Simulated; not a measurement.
MnCl tetrapyrazinoporphyrazine (C24H8ClMnN16). Charge 0, multiplicity 5. Geometry PBE-D4/def2-SVP; atoms count from 1.

Cartesian coordinates in Å:
```
C -5.0446 3.1071 2.5489
C -4.1238 3.4262 3.5851
N -2.8486 3.0154 3.5882
C -2.5293 2.2819 2.5142
C -3.4439 1.9652 1.4847
N -4.7216 2.3665 1.4802
C -2.7155 1.1549 0.5064
N -3.2653 0.6777 -0.5957
C -2.6079 -0.0643 -1.4686
N -1.2841 -0.4683 -1.4201
C -0.9996 -1.2373 -2.5361
N 0.1456 -1.8106 -2.8593
C 1.2321 -1.7257 -2.1131
N 1.3944 -1.0514 -0.9144
C 2.6944 -1.2198 -0.4673
N 3.2460 -0.7380 0.6319
C 2.5887 0.0038 1.5050
N 1.2671 0.4145 1.4522
C 0.9799 1.1764 2.5725
N -0.1652 1.7499 2.8952
C -1.2536 1.6608 2.1523
N -1.4125 0.9962 0.9477
C 2.1844 1.2601 3.4010
N 2.3750 1.8829 4.5710
C 3.6215 1.7472 5.0428
C 4.6349 1.0092 4.3706
N 4.4363 0.3818 3.2036
C 3.1909 0.5268 2.7331
C 3.4141 -2.0562 -1.4302
N 4.6832 -2.4832 -1.4107
C 5.0016 -3.2364 -2.4721
C 4.0807 -3.5550 -3.5082
N 2.8097 -3.1313 -3.5185
C 2.4992 -2.3727 -2.4595
C -2.2110 -1.3409 -3.3524
N -2.4092 -1.9862 -4.5090
C -3.6590 -1.8595 -4.9748
C -4.6718 -1.1207 -4.3026
N -4.4699 -0.4836 -3.1414
C -3.2170 -0.6070 -2.6847
H -6.0836 3.4759 2.6096
H -4.4562 4.0400 4.4407
H 3.8515 2.2388 6.0045
H 5.6424 0.9346 4.8163
H 6.0355 -3.6208 -2.5235
H 4.4078 -4.1839 -4.3548
H -3.8938 -2.3638 -5.9286
H -5.6835 -1.0586 -4.7408
Mn 0.0677 0.2043 -0.1226
Cl 0.6859 2.0773 -1.2490
```

Single mean-field runs in def2-SVP are fitted with def2-universal-jkfit.

Q: Estimate the Mulliken populations of the heavy atoms from the PBE0/def2-SVP orbitals of the program.

A: 
```csv
atom,charge (e),spin (α − β),d electrons
C1,0.04,0.00,–
C2,0.04,0.00,–
N3,-0.09,0.00,–
C4,-0.01,0.00,–
C5,-0.01,0.00,–
N6,-0.09,0.00,–
C7,0.20,0.01,–
N8,-0.06,0.00,–
C9,0.20,0.01,–
N10,-0.47,-0.06,–
C11,0.20,0.01,–
N12,-0.06,0.00,–
C13,0.20,0.01,–
N14,-0.47,-0.06,–
C15,0.20,0.01,–
N16,-0.06,0.00,–
C17,0.20,0.01,–
N18,-0.47,-0.06,–
C19,0.20,0.01,–
N20,-0.06,0.00,–
C21,0.20,0.01,–
N22,-0.47,-0.06,–
C23,-0.01,0.00,–
N24,-0.09,0.00,–
C25,0.04,0.00,–
C26,0.04,0.00,–
N27,-0.09,0.00,–
C28,-0.01,0.00,–
C29,-0.01,0.00,–
N30,-0.09,0.00,–
C31,0.04,0.00,–
C32,0.04,0.00,–
N33,-0.09,0.00,–
C34,-0.01,0.00,–
C35,-0.01,0.00,–
N36,-0.09,0.00,–
C37,0.04,0.00,–
C38,0.04,0.00,–
N39,-0.09,0.00,–
C40,-0.01,0.00,–
Mn49,0.93,3.91,5.05
Cl50,-0.38,0.23,–
```
Mulliken values depend strongly on the basis.

Q: Where does the spin sit?

A: Summed by element: C 0.10, N -0.24, H 0.00, Mn 3.91, Cl 0.23, of 4 unpaired in all. Largest on single atoms: Mn49 3.91, Cl50 0.23, N18 -0.06.

Q: And the Mayer bond orders between heavy atoms (over 0.3, the first 40 of 53)?

A: N10–Mn49 0.55 (1.99 Å); N14–Mn49 0.55 (1.99 Å); N18–Mn49 0.55 (1.99 Å); N22–Mn49 0.55 (1.99 Å); Mn49–Cl50 0.98 (2.27 Å); C1–C2 1.30 (1.42 Å); C1–N6 1.53 (1.34 Å); C2–N3 1.53 (1.34 Å); N3–C4 1.52 (1.34 Å); C4–C5 1.29 (1.41 Å); C4–C21 1.05 (1.46 Å); C5–N6 1.52 (1.34 Å); C5–C7 1.05 (1.46 Å); C7–N8 1.56 (1.32 Å); C7–N22 1.19 (1.38 Å); N8–C9 1.56 (1.32 Å); C9–N10 1.19 (1.38 Å); C9–C40 1.05 (1.46 Å); N10–C11 1.19 (1.38 Å); C11–N12 1.56 (1.32 Å); C11–C35 1.05 (1.46 Å); N12–C13 1.56 (1.32 Å); C13–N14 1.19 (1.38 Å); C13–C34 1.05 (1.46 Å); N14–C15 1.19 (1.38 Å); C15–N16 1.56 (1.32 Å); C15–C29 1.05 (1.46 Å); N16–C17 1.56 (1.32 Å); C17–N18 1.19 (1.38 Å); C17–C28 1.05 (1.46 Å); N18–C19 1.19 (1.38 Å); C19–N20 1.56 (1.32 Å); C19–C23 1.05 (1.46 Å); N20–C21 1.56 (1.32 Å); C21–N22 1.19 (1.38 Å); C23–N24 1.52 (1.34 Å); C23–C28 1.29 (1.41 Å); N24–C25 1.53 (1.34 Å); C25–C26 1.30 (1.42 Å); C26–N27 1.53 (1.34 Å).
